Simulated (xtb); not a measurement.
xtb input (GFN2-xTB):

```bash
xtb mol.xyz --gfn 2 --ohess tight --chrg -1 --uhf 0
```
mol.xyz:
```
3

Sn     2.08857302     0.46120322    -0.01053887
Sn    -0.52927575     0.44246189     0.03645981
H     -1.50208717    -0.92934710    -0.00106529
```

End of the output:

```
optimized geometry written to: xtbopt.xyz

           -------------------------------------------------
          | TOTAL ENERGY               -4.884363656162 Eh   |
          | TOTAL ENTHALPY             -4.875470196012 Eh   |
          | TOTAL FREE ENERGY          -4.909340161815 Eh   |
          | GRADIENT NORM               0.000008551852 Eh/α |
          | HOMO-LUMO GAP               0.914496142841 eV   |
           -------------------------------------------------

------------------------------------------------------------------------
------------------------------------------------------------------------
 total:
 SCF:
 ANC optimizer:
 analytical hessian:
```
